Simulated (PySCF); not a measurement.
Input for PySCF:
```python
from pyscf import gto, scf, dft

mol = gto.M(
    atom='''
Se    0.000000    0.000000    0.000000
''',
    basis='aug-cc-pvdz',
    charge=1,
    spin=3,
    verbose=3,
)

mf = dft.UKS(mol)
mf.xc = 'camb3lyp'
mf.kernel()
mf.analyze()
```

### Question
Predict the HOMO energy from CAMB3LYP/aug-cc-pVDZ (PySCF).

### Answer
-19.12 eV

### Question
Give the number of basis functions at the level CAMB3LYP/aug-cc-pVDZ.

### Answer
36

### Question
Estimate the total energy that CAMB3LYP/aug-cc-pVDZ returns for this input.

### Answer
-65340.7487 eV

These values belong to the state on which the SCF converged, which isn't shown to be the lowest.
